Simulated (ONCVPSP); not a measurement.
## Plane-wave convergence, ONCV potential for Th (Z = 90)

```
Element                 : thorium
Generator               : ONCVPSP 4.0.1
Type                    : optimised norm-conserving Vanderbilt (ONCV)
Functional              : Wu-Cohen
Relativity              : scalar-relativistic
Frozen core             : [Xe] 4f14 5d10 6s2
Valence charge          : 10
Reference configuration : 6p6 6d2 7s1.5 (charge +0.5)
Partial waves           : 7s: rc 3.65 bohr, ncon 4, nbas 8, qcut 1.8 1/bohr, 1 projector; 6p: rc 2.85 bohr, ncon 3, nbas 7, qcut 4.2 1/bohr, 2 projectors, debl 2.7 Ha; 6d: rc 4.00 bohr, ncon 4, nbas 9, qcut 3.3 1/bohr, 1 projector; f scattering state at 0.13 Ha: rc 3.10 bohr, ncon 4, nbas 9, qcut 4.2 1/bohr, 3 projectors, debl 0.7 Ha
Local potential         : polynomial inside 1.90 bohr (lpopt 5, dvloc0 0 Ha)
Core correction         : none
```

In the f channel the program set the typed energies aside and used -0.246, 0.454, 1.154 Ha.

For each optimised wave give the share of its norm inside rc, the residual kinetic energy above qcut (Ha) and the cutoffs (Ha) for errors of 10, 1, 0.1 and 0.01 mHa per electron.

```json
{"wave": "7s", "norm inside rc": "0.465", "residual KE": "1.2e-03", "10 mHa": "1.1", "1 mHa": "1.8", "0.1 mHa": "8.6", "0.01 mHa": "12.6"}
{"wave": "6p", "norm inside rc": "0.928", "residual KE": "1.6e-06", "10 mHa": "3.3", "1 mHa": "4.4", "0.1 mHa": "5.2", "0.01 mHa": "6.0"}
{"wave": "p projector 2", "norm inside rc": "0.164", "residual KE": "6.9e-05", "10 mHa": "3.9", "1 mHa": "5.0", "0.1 mHa": "8.1", "0.01 mHa": "26.7"}
{"wave": "6d", "norm inside rc": "0.819", "residual KE": "5.5e-06", "10 mHa": "2.9", "1 mHa": "3.8", "0.1 mHa": "4.7", "0.01 mHa": "5.7"}
{"wave": "f projector 1", "norm inside rc": "0.951", "residual KE": "4.0e-03", "10 mHa": "8.3", "1 mHa": "21.7", "0.1 mHa": "36.9", "0.01 mHa": "49.1"}
{"wave": "f projector 2", "norm inside rc": "0.125", "residual KE": "6.6e-03", "10 mHa": "8.5", "1 mHa": "18.9", "0.1 mHa": "42.5", "0.01 mHa": "48.5"}
{"wave": "f projector 3", "norm inside rc": "0.360", "residual KE": "6.4e-02", "10 mHa": "11.2", "1 mHa": "24.2", "0.1 mHa": "54.0", "0.01 mHa": "66.5"}
```

The occupied waves need 4.4 Ha and 8.6 Ha for 1 and 0.1 mHa. The cutoffs count occupied waves only; projector 3 of the f channel, the hardest unoccupied one, needs 24 Ha at the loose tolerance. Note: ghosts flagged at negative energy: s at -116.0 eV; GHOST(+) flagged for s at 1.63 eV, f at 38.2 eV, f at 222.0 eV, f at 553.1 eV. A true bound ghost makes a file unfit for plane-wave use. 1 of 4 tests not solved or not reliable.

The ONCVPSP run behind this needed 6.9 s of wall time on one thread (processor not recorded).
